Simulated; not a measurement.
Cf82+, 16 electrons, occupied as [Ne] 3s2 3p4.

All-electron calculation, scalar-relativistic Kohn-Sham, SCAN, spin-polarised, spherical densities, finite nucleus; open shells are filled with parallel spins first (spin-orbit coupling, left out, can overturn this in heavy ions); meta-GGA in the generalised Kohn-Sham scheme; Fermi nuclear charge, rms radius 5.84 fm (estimated from 0.836 A^(1/3) + 0.57 fm). Program: a radial shooting solver on a logarithmic mesh with Libxc functionals.

Energy parts (eV):
part                       energy
total                  -648913.18
kinetic                 827954.89
electron-nucleus      -1520577.90
Hartree                  50347.77
exchange-correlation     -6637.95

Orbitals (lengths in bohr, moments of r in powers of bohr; r(90%) holds 90 % of the orbital's charge):
orbital  occ.  eigenvalue (eV)  r(90%)
1s up       1        -143492.6  0.0231
1s down     1        -143481.0  0.0231
2s up       1        -33627.31  0.0806
2s down     1        -33619.37  0.0806
2p up       3        -28727.35  0.0797
2p down     3        -28715.26  0.0797
3s up       1        -13374.28   0.185
3s down     1        -13333.68   0.185
3p up       3        -11968.58   0.192
3p down     1        -11928.69   0.193

The highest occupied level is 3p down at -11928.7 eV. The density falls to 0.001 e/bohr^3 at r = 0.42 bohr. Summed over all electrons, <r^2> = 0.1388 bohr^2, which gives a Langevin (diamagnetic) susceptibility term of -0.11 x 10^-6 cm^3/mol. The electron density at the nucleus is 1.144e+07 e/bohr^3 (large components only). For comparison, the ionisation energy in NIST's Atomic Spectra Database is 11650 eV (theoretical). In exact Kohn-Sham theory the highest level is minus the ionisation energy, but local and semilocal functionals leave it too shallow, through self-interaction and a potential that decays too fast; potentials with the right tail come closer. The spin density at the nucleus is 265.2 e/bohr^3 (1s -405.4, 2s 425.0, 3s 245.6).

Cost: the run behind this took 0.2 s (wall time) on one thread (processor not recorded).
